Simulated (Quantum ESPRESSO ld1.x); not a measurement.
All-electron atom: Fm XLIV in [Kr] 4d10 4f11 (the NIST ground configuration). Method: Dirac Kohn-Sham, LDA (Slater exchange, Hedin-Lundqvist correlation), spin-unpolarised, spherical densities, point nucleus; open shells fill j = l - 1/2 first; computed with ld1.x of Quantum ESPRESSO 7.5.

Radial electron density D(r) = 4 pi r^2 rho(r):

r (bohr)  D(r) (e/bohr)
0.002068          81.29
0.002369          92.11
0.002693          102.8
0.003061          113.7
0.003478          124.5
0.003953          134.9
0.004493          144.4
0.005107          152.4
0.005804          158.5
0.00665           162.4
0.007558          163.3
0.00859           161.6
0.009763          157.6
0.0111            152.1
0.01261           146.4
0.01433           142.0
0.01629           140.6
0.01866           143.7
0.02121           151.6
0.02411           163.4
0.0274            177.0
0.03114           189.0
0.0354            195.8
0.04023           195.0
0.04572           186.6
0.05238           173.2
0.05954           162.5
0.06767           159.5
0.07691           166.4
0.08741           179.6
0.09934           190.2
0.1129            189.3
0.1283            173.3
0.147             146.3
0.1671            124.3
0.1899            115.7
0.2159            120.4
0.2453            128.2
0.2788            126.4
0.3169            109.0
0.3602            80.12
0.4126            47.66
0.469             24.04
0.533             9.872
0.6058            3.235
0.6885           0.8263
0.7826           0.1601
0.8894          0.02278
1.011          0.002292
1.158         0.0001298

D(r) has 4 maxima, at r = 0.00744, 0.0371, 0.105, 0.257 bohr, and minima at 0.0160, 0.0661, 0.191 bohr, inside which lie 2.12, 10.84, 30.59 electrons.

Timing: the calculation behind this took 1.4 s on one thread (processor not recorded).
